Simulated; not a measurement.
The numbers below are computed, except where a source is named.
Correlation energies from several functionals, in hartree. Species: Kr [Kr]; Sb [Kr] 4d10 5s2 5p3; Cd18+ [Ar] 3d10 4s2; Mo+ [Kr] 4d5. Code: a radial shooting solver on a logarithmic mesh with Libxc functionals. Model: non-relativistic Kohn-Sham, PBE, spin-polarised, spherical densities, point nucleus. Every spin shell is full or empty, so the densities are truly spherical. Functionals are evaluated on that one density, not self-consistently.

| functional | Kr | Sb | Cd18+ | Mo+ |
|---|---|---|---|---|
| PW92 | -3.2686 | -4.8336 | -3.3084 | -3.7982 |
| VWN5 | -3.2833 | -4.8551 | -3.3222 | -3.8159 |
| PBE | -1.7639 | -2.7024 | -1.6314 | -2.0738 |
| PBEsol | -2.0139 | -3.0585 | -1.8749 | -2.3581 |
| P86 | -2.0059 | -3.0653 | -1.9305 | -2.3496 |
| OP (B88) | -1.6891 | -2.4749 | -1.5867 | -1.9312 |
| revTPSS | -1.7946 | -2.7364 | -1.6511 | -2.0996 |
| Tao-Mo | -1.6852 | -2.6092 | -1.5705 | -1.9923 |

Timing: 4 timed runs behind this took 0.23 to 0.32 s of wall time each, on one thread (processor not recorded).
